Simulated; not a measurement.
C2H7GeNSi (`[SiH3]N=C=[CH][GeH3]`) at its PBE0-D4/def2-TZVP geometry, where that method's forces vanish. Total charge 0; spin multiplicity 1.

```xyz
12

Si    1.6475    1.5202    1.4991
N     1.0963   -0.0419    0.9853
C     0.5817   -0.4942   -0.0077
C    -0.0166   -1.0294   -1.0399
Ge   -1.9427   -1.0770   -1.1304
H     1.4277    2.5584    0.4573
H     0.8996    1.8696    2.7289
H     3.0930    1.4023    1.8009
H     0.5887   -1.4460   -1.8359
H    -2.4408   -2.5321   -1.1903
H    -2.4999   -0.3870    0.1234
H    -2.4346   -0.3429   -2.3907
```

(1) What forces (eV/Å) does ωB97M-V/def2-TZVPP give on these atoms in the Gaussian-basis code of the program? (Best estimate.)

## Answers

(1) The calculation gave: 
```
Si1  0.093  0.228  0.101
N2  -0.024 -0.090 -0.016
C3   0.052  0.031  0.063
C4  -0.025 -0.063 -0.159
Ge5 -0.142 -0.015 -0.022
H6   0.021 -0.135  0.118
H7   0.092 -0.039 -0.158
H8  -0.182  0.020 -0.044
H9  -0.009  0.047  0.090
H10  0.040  0.119  0.008
H11  0.044 -0.047 -0.085
H12  0.040 -0.056  0.104
```

Wall-clock times of runs on this molecule (12 atoms): PBE0-D4/def2-TZVPP single point, 4.9 s; wB97M-V/def2-TZVPP single point, 18 s; PBE0-D4/def2-TZVP relaxation, 65 s. They ran on 4 threads of Arm Neoverse V1. The hosts were shared with other jobs. The program was a development build.
